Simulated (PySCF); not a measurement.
One formula, C5H10O2, several structures.

PySCF, CAM-B3LYP/def2-SVPD, density fitting, gas phase; each molecule at its own GFN2-xTB geometry, one conformer. Singlet excitations by full TDDFT with frozen cores and triplets by Tamm–Dancoff TDDFT. 

Torsions of the conformers computed, which needn't be the lowest (atom-mapped SMILES):
- `[CH3:1][C:2]([CH3:3])([CH3:4])[C:5](=[O:6])[OH:7]`: C1–C2–C5–O6 0°, H–O7–C5–C2 180°
- `[CH3:1][CH:2]([CH3:3])[CH2:4][C:5](=[O:6])[OH:7]`: C1–C2–C4–C5 71°, C2–C4–C5–O6 17°, H–O7–C5–C4 -178°
- `[CH3:1][O:2][C:3](=[O:4])[CH:5]([CH3:6])[CH3:7]`: C1–O2–C3–O4 -1°, O2–C3–C5–C6 152°
- `[CH3:1][O:2][CH2:3][O:4][CH:5]1[CH2:6][CH2:7]1`: C1–O2–C3–O4 -67°, O2–C3–O4–C5 -68°, C3–O4–C5–C6 -87°
- `[CH3:1][CH2:2][CH2:3][CH2:4][C:5](=[O:6])[OH:7]`: C1–C2–C3–C4 179°, C2–C3–C4–C5 -178°, C3–C4–C5–O6 4°, H–O7–C5–C4 -179°
- `[CH3:1][O:2][CH2:3][CH2:4][CH2:5][CH:6]=[O:7]`: C1–O2–C3–C4 178°, O2–C3–C4–C5 -61°, C3–C4–C5–C6 -73°, C4–C5–C6–O7 -3°

Reference: `CC(C)(C)C(=O)O`, with HOMO energy -9.47 eV, LUMO energy 0.95 eV, lowest singlet excitation 5.85 eV, lowest triplet excitation 5.33 eV, mean polarisability 67.3 au and dipole moment 1.86 D.

Changes against it:

| molecule | Δ electronic energy (kcal/mol) | Δ HOMO energy (eV) | Δ LUMO energy (eV) | Δ lowest singlet excitation (eV) | Δ lowest triplet excitation (eV) | Δ mean polarisability (au) | Δ dipole moment (D) |
| --- | --- | --- | --- | --- | --- | --- | --- |
| COC(=O)C(C)C | +9.8 | +0.01 | +0.24 | +0.13 | +0.13 | +0.5 | +0.02 |
| CCCCC(=O)O | +0.5 | -0.20 | +0.10 | +0.11 | +0.12 | +1.2 | -0.15 |
| COCCCC=O | +36.1 | +0.63 | -0.41 | -1.46 | -1.53 | +1.2 | -0.16 |

Rows whose labels were lost:

| row | Δ electronic energy (kcal/mol) | Δ HOMO energy (eV) | Δ LUMO energy (eV) | Δ lowest singlet excitation (eV) | Δ lowest triplet excitation (eV) | Δ mean polarisability (au) | Δ dipole moment (D) |
| --- | --- | --- | --- | --- | --- | --- | --- |
| P | +55.8 | +0.50 | +0.49 | +1.75 | +2.14 | +0.8 | -1.66 |
| Q | -0.1 | -0.22 | +0.07 | +0.09 | +0.11 | +0.6 | -0.33 |

Question: Which row belongs to which of `CC(C)CC(=O)O` and `COCOC1CC1`?

Answer: P = `COCOC1CC1` and Q = `CC(C)CC(=O)O`. P and Q are told apart most clearly by the electronic energy (+55.8 against -0.1 kcal/mol); Q comes close to the labelled row of `CCCCC(=O)O` in every column.

Cost: 6 timed runs behind this (TDDFT CAM-B3LYP/def2-SVPD; inputs of 17 atoms) needed 54 s to 2.2 min of wall time each (median 66 s), on one thread of Intel Xeon Platinum 8259CL (where recorded). Some hosts were shared, so the times are rough.
